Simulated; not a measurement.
Species: Ra68+. Configuration: [Ar] 3d2 (the NIST ground configuration). Calculated with a radial shooting solver on a logarithmic mesh with Libxc functionals: scalar-relativistic Kohn-Sham, PBE, spin-polarised, spherical densities, finite nucleus; open shells are filled with parallel spins first (spin-orbit coupling, left out, can overturn this in heavy ions); Fermi nuclear charge, rms radius 5.7211 fm.

Normalised radial functions P(r) = r R(r), r in bohr:

r,2p up
0.0005693,0.0136
0.0006317,0.0161
0.0007065,0.0192
0.000784,0.0228
0.0008769,0.0273
0.000973,0.0323
0.001088,0.0387
0.001208,0.0457
0.00134,0.0541
0.001499,0.0648
0.001663,0.0766
0.00186,0.0917
0.002064,0.1084
0.002309,0.1296
0.002562,0.1531
0.002842,0.1806
0.003179,0.2156
0.003528,0.2540
0.003946,0.3027
0.004378,0.3557
0.004897,0.4226
0.005434,0.4951
0.006029,0.5789
0.006744,0.6835
0.007483,0.7952
0.00837,0.9331
0.009287,1.0788
0.01039,1.2558
0.01153,1.4397
0.01279,1.6426
0.01431,1.8817
0.01587,2.1212
0.01775,2.3949
0.0197,2.6592
0.02204,2.9479
0.02445,3.2117
0.02713,3.4617
0.03035,3.7027
0.03367,3.8872
0.03766,4.0286
0.04179,4.0935
0.04674,4.0795
0.05186,3.9811
0.05755,3.7977
0.06437,3.5092
0.07142,3.1675
0.07989,2.7397
0.08864,2.3101
0.09915,1.8418
0.11,1.4279
0.1221,1.0559
0.1365,0.7195
0.1515,0.4742
0.1695,0.2815
0.188,0.1609
0.2103,0.0806
0.2334,0.0386
0.259,0.0168
0.2896,0.0060
0.3214,0.0021
0.3595,0.0006
0.3989,0.0001
0.4461,0.0000
0.495,0.0000

2p up: eigenvalue -21436 eV, 0 radial nodes, <r> = 0.0559 bohr, 90 % of the charge inside 0.0912 bohr.

The run behind this took 0.13 s on one thread (processor not recorded).
